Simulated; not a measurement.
Problem. Species: At3+. Configuration: [Hg] 6p2 (the NIST ground configuration). All-electron calculation, scalar-relativistic Kohn-Sham, XLYP, spin-unpolarised, spherical densities, finite nucleus; Fermi nuclear charge, rms radius 5.5391 fm. Program: a radial shooting solver on a logarithmic mesh with Libxc functionals. Some entries of the table are withheld. Estimate them.

orbital  occ.  eigenvalue (hartree)  <r> (bohr)
1s          2             -3524.333     0.01529
2s          2             -639.9111     0.06431
2p          6                   (1)     0.05882
3s          2             -156.9717         (2)
3p          6             -129.9342         (3)
3d         10             -103.5524      0.1528
4s          2             -37.80960      0.3633
4p          6             -28.95086      0.3884
4d         10             -19.06877      0.4064
4f         14              -8.25748      0.4177
5s          2              -7.95401         (4)
5p          6                   (5)      0.8940
5d         10                   (6)       1.114
6s          2              -1.73371       1.850
6p          2              -1.18618       2.267

Solution. 
(1) 2p eigenvalue (hartree): -544.6589
(2) 3s <r> (bohr): 0.1659
(3) 3p <r> (bohr): 0.1685
(4) 5s <r> (bohr): 0.7883
(5) 5p eigenvalue (hartree): -5.39536
(6) 5d eigenvalue (hartree): -2.54939

Cost: the run behind this took 0.12 s on one thread (processor not recorded).
